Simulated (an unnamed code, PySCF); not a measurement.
Molecule: C₃H₂F₂O, net charge 0, singlet state. 
Structure (B3LYP-D3(BJ)/def2-TZVP (unnamed code) minimum search):
```xyz
8

F     -1.2427     0.4578    -0.8436
C     -0.3406     0.0812     0.0691
F     -1.0124    -0.2870     1.1654
C      0.9102     0.9143     0.2346
C      1.5609    -0.1447    -0.2326
O      0.4777    -1.0108    -0.4295
H      1.1268     1.9077     0.5781
H      2.5640    -0.4637    -0.4658
```
Charge 0, spin multiplicity 1.

Dipole moments at this geometry, in debye (magnitudes).

```csv
level,program,dipole (D)
PBE/def2-TZVPD,unnamed code,2.56
BLYP/def2-TZVPD,unnamed code,2.63
B3LYP/def2-TZVPD,unnamed code,2.82
PBE0/def2-TZVPD,unnamed code,2.79
TPSSh/def2-TZVPD,PySCF,2.74
M06-2X/def2-TZVPD,PySCF,2.93
CAM-B3LYP/def2-TZVPD,unnamed code,2.94
LC-wPBE/def2-TZVPD,unnamed code,2.91
wB97X-V/def2-TZVPD,unnamed code,[?]
CCSD(T)/aug-cc-pVDZ,unnamed code,[?]
```

### Question
What belongs in the gaps?

### Answer

- wB97X-V/def2-TZVPD, dipole (D): 2.88
- CCSD(T)/aug-cc-pVDZ, dipole (D): 2.85
